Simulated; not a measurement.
A short molecular-dynamics run on RuCp(cyclohexadienyl) (C11H12Ru).

```yaml
crystal:
  periodic: [false, false, false]
  atoms:
    - {symbol: Ru, position_ang: [0.022791, -0.184740, 0.209685]}
    - {symbol: C, position_ang: [0.120959, -1.482535, 1.984216]}
    - {symbol: C, position_ang: [-1.109701, -0.730558, 2.007706]}
    - {symbol: C, position_ang: [-0.771870, 0.672404, 2.083144]}
    - {symbol: C, position_ang: [0.655703, 0.784638, 2.095266]}
    - {symbol: C, position_ang: [1.214155, -0.544301, 2.031032]}
    - {symbol: H, position_ang: [0.209060, -2.576021, 1.971454]}
    - {symbol: H, position_ang: [-2.124493, -1.147448, 2.012195]}
    - {symbol: H, position_ang: [-1.482755, 1.506501, 2.125927]}
    - {symbol: H, position_ang: [1.225433, 1.720869, 2.141546]}
    - {symbol: H, position_ang: [2.282483, -0.792935, 2.049957]}
    - {symbol: C, position_ang: [-0.189060, 1.560404, -1.953650]}
    - {symbol: C, position_ang: [-1.250761, 0.656616, -1.350824]}
    - {symbol: C, position_ang: [-1.137834, -0.761844, -1.515332]}
    - {symbol: C, position_ang: [0.178632, -1.330077, -1.634475]}
    - {symbol: C, position_ang: [1.308967, -0.449292, -1.504001]}
    - {symbol: C, position_ang: [1.060622, 0.951817, -1.340582]}
    - {symbol: H, position_ang: [-0.322807, 2.593300, -1.576932]}
    - {symbol: H, position_ang: [-0.190567, 1.612265, -3.073054]}
    - {symbol: H, position_ang: [-2.246952, 1.066198, -1.116356]}
    - {symbol: H, position_ang: [-2.010231, -1.429089, -1.429599]}
    - {symbol: H, position_ang: [0.317967, -2.418713, -1.708082]}
    - {symbol: H, position_ang: [2.320237, -0.876020, -1.410075]}
    - {symbol: H, position_ang: [1.920022, 1.598562, -1.099167]}
basis:
  gaussian: {orbitals: def2-SVP}
magnetization: {spin_polarized: true, initial_magnetization: 0}
hamiltonian: {xc: {name: PBE}, dispersion: d3bjatm}
md: {timestep: 0.5 fs, n_steps: 15, ensemble: nve, temperature: 700, initial_velocities: maxwell_boltzmann, seed: 285}
scf: {omitted_lower_state_checks: [starts]}
```

```sh
$ dft run in.yaml --threads 2 --pin off --events-out ev --progress --plain --max-ram 22528MiB --backend cuda --devices 0, --max-vram 18GiB
```

```
step  time (fs)  potential energy (eV)  kinetic (eV)  T (K)  conserved (eV)
   0        0.0            -14164.1953        1.9906    700     -14162.2047
   1        0.5            -14164.1478        1.9441    684     -14162.2037
   2        1.0            -14164.0193        1.8177    639     -14162.2016
   3        1.5            -14163.8431        1.6443    578     -14162.1989
   4        2.0            -14163.6615        1.4651    515     -14162.1965
   5        2.5            -14163.5118        1.3166    463     -14162.1952
   6        3.0            -14163.4139        1.2186    429     -14162.1953
   7        3.5            -14163.3663        1.1698    411     -14162.1965
   8        4.0            -14163.3506        1.1525    405     -14162.1981
   9        4.5            -14163.3418        1.1423    402     -14162.1995
  10        5.0            -14163.3163        1.1157    392     -14162.2006
  11        5.5            -14163.2567        1.0556    371     -14162.2011
  12        6.0            -14163.1553        0.9545    336     -14162.2009
  13        6.5            -14163.0176        0.8180    288     -14162.1996
  14        7.0            -14162.8649        0.6675    235     -14162.1974
  15        7.5            -14162.7328        0.5378    189     -14162.1949
```

Velocities are drawn at the set temperature; a run this short doesn't reach equilibrium.

In the def2 sets Ru takes a core potential; there is no spin–orbit coupling.

Frames (Å, forces in eV/Å):

```xyz
24
time=0.0 fs
Ru    0.023   -0.185    0.210    0.001    0.001    0.003
C     0.121   -1.483    1.984    0.000    0.000    0.004
C    -1.110   -0.731    2.008    0.005    0.000    0.009
C    -0.772    0.672    2.083    0.001   -0.001    0.003
C     0.656    0.785    2.095   -0.002    0.001    0.003
C     1.214   -0.544    2.031   -0.005    0.000    0.008
H     0.209   -2.576    1.971    0.000    0.004   -0.001
H    -2.124   -1.147    2.012    0.004    0.000   -0.002
H    -1.483    1.507    2.126    0.002   -0.001   -0.002
H     1.225    1.721    2.142   -0.003   -0.001   -0.002
H     2.282   -0.793    2.050   -0.004    0.000   -0.002
C    -0.189    1.560   -1.954   -0.001    0.006   -0.002
C    -1.251    0.657   -1.351   -0.005    0.003   -0.007
C    -1.138   -0.762   -1.515    0.001   -0.005   -0.005
C     0.179   -1.330   -1.634    0.000   -0.001   -0.009
C     1.309   -0.449   -1.504   -0.001   -0.005   -0.005
C     1.061    0.952   -1.341    0.005    0.004   -0.007
H    -0.323    2.593   -1.577    0.001   -0.006    0.004
H    -0.191    1.612   -3.073    0.000   -0.001    0.008
H    -2.247    1.066   -1.116    0.002   -0.003   -0.001
H    -2.010   -1.429   -1.430    0.003    0.005    0.001
H     0.318   -2.419   -1.708    0.000    0.001    0.001
H     2.320   -0.876   -1.410   -0.004    0.004    0.001
H     1.920    1.599   -1.099   -0.001   -0.004   -0.001
24
time=0.5 fs
Ru    0.022   -0.184    0.209    0.040    0.038    0.108
C     0.122   -1.486    1.980    0.082   -0.366    0.044
C    -1.111   -0.729    2.013   -0.263   -0.434   -0.092
C    -0.776    0.669    2.082   -0.173    0.740    0.086
C     0.659    0.787    2.100   -0.487   -0.526   -0.073
C     1.219   -0.547    2.032   -0.269    0.220   -0.021
H     0.220   -2.596    1.970   -0.094    0.570   -0.004
H    -2.136   -1.154    2.012    0.370    0.162    0.006
H    -1.500    1.523    2.120    0.486   -0.596   -0.011
H     1.207    1.723    2.157    0.248    0.292   -0.009
H     2.287   -0.784    2.043    0.074   -0.068    0.017
C    -0.187    1.559   -1.952    0.072   -0.037   -0.418
C    -1.247    0.653   -1.352   -0.079    0.207    0.074
C    -1.140   -0.763   -1.511   -0.331   -0.292   -0.069
C     0.175   -1.325   -1.633    0.127   -0.637    0.002
C     1.307   -0.453   -1.507    0.030    0.503    0.101
C     1.065    0.957   -1.340   -0.655   -0.803   -0.177
H    -0.310    2.599   -1.599   -0.085    0.034    0.081
H    -0.183    1.598   -3.082   -0.011   -0.003    0.268
H    -2.242    1.058   -1.109   -0.030    0.051   -0.013
H    -2.026   -1.436   -1.443    0.354    0.259    0.021
H     0.322   -2.425   -1.678   -0.076    0.347   -0.055
H     2.320   -0.863   -1.403    0.050   -0.128   -0.017
H     1.906    1.587   -1.092    0.621    0.469    0.153
24
time=1.5 fs
Ru    0.022   -0.183    0.206    0.108    0.099    0.311
C     0.125   -1.492    1.971    0.225   -0.804    0.133
C    -1.114   -0.725    2.024   -0.626   -1.218   -0.294
C    -0.784    0.662    2.079   -0.262    1.865    0.217
C     0.665    0.792    2.110   -1.320   -1.443   -0.237
C     1.229   -0.551    2.034   -0.738    0.611   -0.072
H     0.241   -2.630    1.969   -0.262    1.401   -0.018
H    -2.155   -1.165    2.011    0.922    0.414    0.029
H    -1.530    1.552    2.109    1.152   -1.439    0.001
H     1.172    1.731    2.189    0.653    0.778   -0.011
H     2.298   -0.768    2.028    0.189   -0.185    0.047
C    -0.182    1.555   -1.950    0.209   -0.073   -1.113
C    -1.240    0.646   -1.354   -0.240    0.610    0.230
C    -1.145   -0.765   -1.503   -0.850   -0.749   -0.229
C     0.168   -1.315   -1.631    0.361   -1.777    0.071
C     1.302   -0.460   -1.512    0.158    1.420    0.305
C     1.073    0.968   -1.339   -1.947   -2.305   -0.546
H    -0.286    2.609   -1.642   -0.242    0.054    0.205
H    -0.169    1.568   -3.098   -0.035    0.010    0.684
H    -2.232    1.042   -1.096   -0.082    0.154   -0.037
H    -2.055   -1.448   -1.469    0.907    0.649    0.097
H     0.329   -2.436   -1.619   -0.215    0.916   -0.213
H     2.321   -0.839   -1.388    0.115   -0.360   -0.055
H     1.884    1.567   -1.077    1.822    1.368    0.495
24
time=2.5 fs
Ru    0.021   -0.181    0.204    0.155    0.134    0.504
C     0.128   -1.499    1.963    0.310   -0.802    0.230
C    -1.118   -0.722    2.034   -0.670   -1.803   -0.487
C    -0.793    0.657    2.076   -0.055    2.475    0.312
C     0.671    0.796    2.119   -1.841   -1.905   -0.378
C     1.238   -0.555    2.035   -1.075    0.911   -0.117
H     0.259   -2.652    1.966   -0.385    1.784   -0.037
H    -2.165   -1.172    2.011    1.167    0.536    0.053
H    -1.548    1.567    2.097    1.440   -1.827    0.035
H     1.144    1.746    2.221    0.813    0.879   -0.026
H     2.310   -0.753    2.014    0.196   -0.264    0.074
C    -0.177    1.552   -1.948    0.308   -0.015   -1.579
C    -1.233    0.639   -1.355   -0.421    0.983    0.377
C    -1.150   -0.768   -1.495   -1.089   -0.990   -0.412
C     0.161   -1.307   -1.629    0.542   -2.591    0.180
C     1.298   -0.466   -1.517    0.383    2.135    0.491
C     1.079    0.976   -1.338   -2.497   -3.126   -0.706
H    -0.264    2.621   -1.683   -0.370   -0.023    0.289
H    -0.155    1.539   -3.108   -0.059    0.039    0.910
H    -2.223    1.028   -1.083   -0.107    0.245   -0.065
H    -2.075   -1.454   -1.494    1.191    0.835    0.204
H     0.333   -2.437   -1.562   -0.313    1.214   -0.400
H     2.323   -0.818   -1.373    0.089   -0.530   -0.097
H     1.879    1.560   -1.057    2.288    1.708    0.645
24
time=3.0 fs
Ru    0.021   -0.180    0.203    0.169    0.140    0.595
C     0.129   -1.503    1.959    0.326   -0.645    0.280
C    -1.120   -0.721    2.039   -0.562   -2.000   -0.577
C    -0.797    0.655    2.075    0.133    2.590    0.350
C     0.673    0.798    2.124   -1.971   -1.916   -0.424
C     1.243   -0.556    2.036   -1.186    1.021   -0.139
H     0.267   -2.656    1.965   -0.425    1.811   -0.048
H    -2.166   -1.173    2.011    1.166    0.542    0.063
H    -1.553    1.568    2.091    1.463   -1.870    0.057
H     1.132    1.757    2.237    0.791    0.739   -0.053
H     2.317   -0.746    2.007    0.153   -0.288    0.087
C    -0.175    1.550   -1.948    0.337    0.047   -1.725
C    -1.230    0.636   -1.356   -0.518    1.149    0.446
C    -1.154   -0.769   -1.491   -1.092   -1.020   -0.504
C     0.158   -1.303   -1.628    0.607   -2.849    0.239
C     1.295   -0.468   -1.519    0.523    2.404    0.577
C     1.081    0.980   -1.338   -2.319   -3.160   -0.627
H    -0.254    2.626   -1.702   -0.422   -0.093    0.321
H    -0.149    1.525   -3.109   -0.070    0.056    0.944
H    -2.219    1.021   -1.076   -0.108    0.284   -0.081
H    -2.080   -1.454   -1.506    1.224    0.848    0.262
H     0.335   -2.434   -1.535   -0.340    1.244   -0.491
H     2.325   -0.809   -1.366    0.040   -0.589   -0.122
H     1.884    1.563   -1.045    2.080    1.553    0.570
24
time=4.0 fs
Ru    0.020   -0.179    0.201    0.180    0.131    0.768
C     0.132   -1.511    1.951    0.300   -0.031    0.383
C    -1.124   -0.721    2.049   -0.086   -2.175   -0.742
C    -0.806    0.653    2.072    0.663    2.431    0.413
C     0.676    0.799    2.133   -2.035   -1.579   -0.461
C     1.250   -0.559    2.038   -1.309    1.171   -0.185
H     0.279   -2.653    1.962   -0.454    1.548   -0.066
H    -2.160   -1.173    2.011    0.922    0.442    0.071
H    -1.551    1.557    2.081    1.277   -1.662    0.102
H     1.115    1.783    2.268    0.611    0.166   -0.150
H     2.331   -0.735    1.994   -0.013   -0.308    0.115
C    -0.170    1.547   -1.948    0.348    0.207   -1.849
C    -1.224    0.630   -1.358   -0.714    1.425    0.573
C    -1.160   -0.773   -1.484   -0.857   -0.892   -0.673
C     0.152   -1.298   -1.625    0.683   -3.043    0.344
C     1.292   -0.471   -1.524    0.815    2.765    0.729
C     1.085    0.984   -1.337   -1.287   -2.662   -0.190
H    -0.237    2.636   -1.739   -0.501   -0.263    0.373
H    -0.136    1.496   -3.105   -0.085    0.087    0.856
H    -2.212    1.011   -1.064   -0.089    0.347   -0.117
H    -2.083   -1.448   -1.528    1.068    0.713    0.366
H     0.335   -2.418   -1.484   -0.347    1.065   -0.644
H     2.327   -0.796   -1.353   -0.106   -0.660   -0.176
H     1.909    1.579   -1.017    1.014    0.777    0.159
24
time=5.0 fs
Ru    0.019   -0.177    0.199    0.173    0.102    0.926
C     0.136   -1.519    1.943    0.191    0.973    0.483
C    -1.128   -0.722    2.058    0.701   -2.054   -0.881
C    -0.814    0.653    2.070    1.435    1.704    0.468
C     0.677    0.799    2.141   -1.969   -1.029   -0.448
C     1.257   -0.561    2.039   -1.351    1.240   -0.233
H     0.288   -2.634    1.959   -0.409    0.856   -0.078
H    -2.145   -1.168    2.013    0.378    0.201    0.062
H    -1.538    1.530    2.071    0.751   -1.020    0.142
H     1.103    1.810    2.297    0.376   -0.543   -0.282
H     2.346   -0.727    1.982   -0.229   -0.302    0.147
C    -0.164    1.544   -1.950    0.308    0.358   -1.754
C    -1.218    0.626   -1.358   -0.896    1.614    0.677
C    -1.168   -0.778   -1.477   -0.301   -0.507   -0.803
C     0.147   -1.295   -1.622    0.693   -2.797    0.401
C     1.288   -0.472   -1.527    1.056    2.905    0.851
C     1.087    0.987   -1.337   -0.048   -1.918    0.371
H    -0.226    2.644   -1.772   -0.548   -0.417    0.418
H    -0.124    1.469   -3.094   -0.089    0.108    0.566
H    -2.206    1.004   -1.053   -0.050    0.393   -0.156
H    -2.076   -1.435   -1.546    0.614    0.369    0.439
H     0.332   -2.392   -1.439   -0.284    0.572   -0.727
H     2.329   -0.789   -1.342   -0.267   -0.679   -0.227
H     1.944    1.602   -0.988   -0.235   -0.126   -0.364
24
time=5.5 fs
Ru    0.019   -0.177    0.198    0.165    0.083    1.000
C     0.137   -1.523    1.939    0.107    1.604    0.529
C    -1.130   -0.723    2.062    1.178   -1.897   -0.941
C    -0.817    0.653    2.069    1.930    1.117    0.495
C     0.677    0.799    2.145   -1.924   -0.766   -0.436
C     1.260   -0.561    2.040   -1.363    1.253   -0.257
H     0.290   -2.621    1.957   -0.357    0.360   -0.079
H    -2.136   -1.165    2.013    0.022    0.038    0.050
H    -1.528    1.513    2.066    0.344   -0.519    0.158
H     1.099    1.823    2.311    0.274   -0.860   -0.349
H     2.352   -0.724    1.977   -0.334   -0.292    0.164
C    -0.162    1.542   -1.952    0.274    0.412   -1.627
C    -1.216    0.624   -1.359   -0.974    1.674    0.718
C    -1.172   -0.780   -1.474    0.085   -0.226   -0.846
C     0.144   -1.295   -1.621    0.677   -2.518    0.402
C     1.287   -0.472   -1.529    1.136    2.899    0.899
C     1.088    0.988   -1.337    0.457   -1.588    0.616
H    -0.222    2.647   -1.787   -0.561   -0.471    0.439
H    -0.118    1.455   -3.086   -0.087    0.111    0.352
H    -2.203    1.001   -1.048   -0.028    0.409   -0.174
H    -2.070   -1.427   -1.554    0.286    0.127    0.457
H     0.329   -2.377   -1.420   -0.227    0.221   -0.735
H     2.329   -0.789   -1.337   -0.335   -0.675   -0.249
H     1.961    1.613   -0.974   -0.745   -0.495   -0.589
24
time=6.5 fs
Ru    0.018   -0.175    0.196    0.145    0.044    1.134
C     0.141   -1.530    1.932   -0.096    2.977    0.612
C    -1.134   -0.727    2.070    2.148   -1.472   -1.045
C    -0.823    0.655    2.068    3.085   -0.400    0.557
C     0.676    0.798    2.153   -1.844   -0.374   -0.423
C     1.266   -0.561    2.041   -1.406    1.246   -0.302
H     0.293   -2.595    1.953   -0.213   -0.798   -0.073
H    -2.118   -1.158    2.015   -0.729   -0.308    0.016
H    -1.507    1.476    2.059   -0.703    0.769    0.177
H     1.092    1.840    2.336    0.134   -1.313   -0.459
H     2.363   -0.720    1.967   -0.496   -0.267    0.195
C    -0.156    1.539   -1.956    0.186    0.448   -1.238
C    -1.211    0.621   -1.358   -1.094    1.728    0.772
C    -1.179   -0.785   -1.468    0.975    0.446   -0.883
C     0.140   -1.295   -1.617    0.624   -1.726    0.344
C     1.285   -0.469   -1.532    1.189    2.747    0.966
C     1.091    0.988   -1.337    1.129   -1.082    0.966
H    -0.218    2.648   -1.814   -0.565   -0.507    0.476
H    -0.107    1.429   -3.068   -0.073    0.101   -0.175
H    -2.197    1.000   -1.039    0.010    0.431   -0.206
H    -2.057   -1.411   -1.566   -0.485   -0.431    0.454
H     0.322   -2.346   -1.385   -0.074   -0.614   -0.679
H     2.327   -0.792   -1.330   -0.417   -0.645   -0.278
H     1.989    1.632   -0.951   -1.430   -0.998   -0.909
24
time=7.5 fs
Ru    0.017   -0.174    0.194    0.130    0.011    1.252
C     0.145   -1.534    1.925   -0.276    4.061    0.685
C    -1.135   -0.732    2.077    2.830   -1.071   -1.140
C    -0.827    0.656    2.067    4.095   -1.857    0.628
C     0.674    0.797    2.161   -1.777   -0.218   -0.442
C     1.270   -0.561    2.042   -1.500    1.211   -0.338
H     0.294   -2.575    1.947   -0.074   -1.762   -0.064
H    -2.108   -1.155    2.017   -1.246   -0.555   -0.015
H    -1.493    1.446    2.053   -1.697    1.980    0.178
H     1.087    1.846    2.357    0.089   -1.473   -0.522
H     2.368   -0.719    1.960   -0.559   -0.240    0.220
C    -0.150    1.537   -1.961    0.087    0.367   -0.766
C    -1.208    0.620   -1.358   -1.151    1.709    0.781
C    -1.186   -0.790   -1.463    1.751    1.072   -0.876
C     0.135   -1.297   -1.614    0.582   -0.854    0.234
C     1.284   -0.464   -1.534    1.094    2.421    0.995
C     1.095    0.988   -1.336    1.373   -0.758    1.120
H    -0.220    2.645   -1.836   -0.544   -0.438    0.501
H    -0.097    1.404   -3.051   -0.053    0.075   -0.723
H    -2.191    1.002   -1.033    0.031    0.439   -0.228
H    -2.048   -1.399   -1.573   -1.160   -0.910    0.424
H     0.315   -2.321   -1.358    0.091   -1.404   -0.568
H     2.320   -0.801   -1.325   -0.411   -0.594   -0.284
H     2.003    1.642   -0.937   -1.705   -1.212   -1.052
```

Run time 36 s (2 threads of AMD EPYC 7R13 on a shared host and a share (18 GiB) of an NVIDIA H100 80GB HBM3), peak host memory 0.99 GiB.
